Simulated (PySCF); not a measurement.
Compound: C₂H₇NSi.
Cartesian coordinates in Å at the PBE0-D3(BJ)/def2-SVP level; atoms count from 1:
```xyz
11
C2H7NSi angstrom
C     -2.0051   -0.0972    0.2665
N     -0.6013   -0.0368    0.5552
C      0.2288    0.0185   -0.4035
Si     2.0758    0.0798    0.0122
H     -2.4308   -1.0050    0.7244
H     -2.5114    0.7555    0.7482
H     -2.2418   -0.0934   -0.8169
H     -0.1205    0.0215   -1.4630
H      2.5056   -1.2226    0.6040
H      2.3447    1.1769    0.9869
H      2.8649    0.3225   -1.2349
```

The computed photoelectron lines, unassigned: C 1s: 291.21 (area 1), 291.49 (area 1) eV; N 1s: 404.84 eV; Si 1s: 1846.48 eV; Si 2p3/2: 106.74 eV.

Computed, not measured: delta-SCF UKS SCAN, pcX-2 on the ionised atom, pcseg-1 elsewhere, spin-free X2C (PySCF 2.14.0). Isolated species at its PBE0-D3(BJ)/def2-SVP geometry, gas phase.

Task: Assign the C 1s lines to atoms.

Result: 291.21 eV: C3 (C=N carbon); 291.49 eV: C1 (N-methyl carbon). The listed C 1s values span 0.28 eV, from C3 (bonded to N (double bond), H and Si) to C1 (bonded to N and 3 H).

Bonded neighbours of each site: C1: N and 3 H; N2: C (double bond) and C; C3: N (double bond), H and Si; Si4: C and 3 H.

Task: Express the binding energy of C 1s of C3 in atomic units and per mole.

Result: 291.21 eV = 10.7018 Eh = 28097 kJ/mol.

The 2p values add to the ΔSCF energy of one spin-free hole a correction within the shell (spin–orbit coupling, ligand field). 2p1/2 minus 2p3/2 (ligand field included): Si 0.62 eV.

Cost: the PySCF run behind this (11 atoms in its input) took 23 s of wall time on one thread of Arm Neoverse V1, with a peak memory of 0.44 GiB. The host was shared with other jobs, which can slow a run.
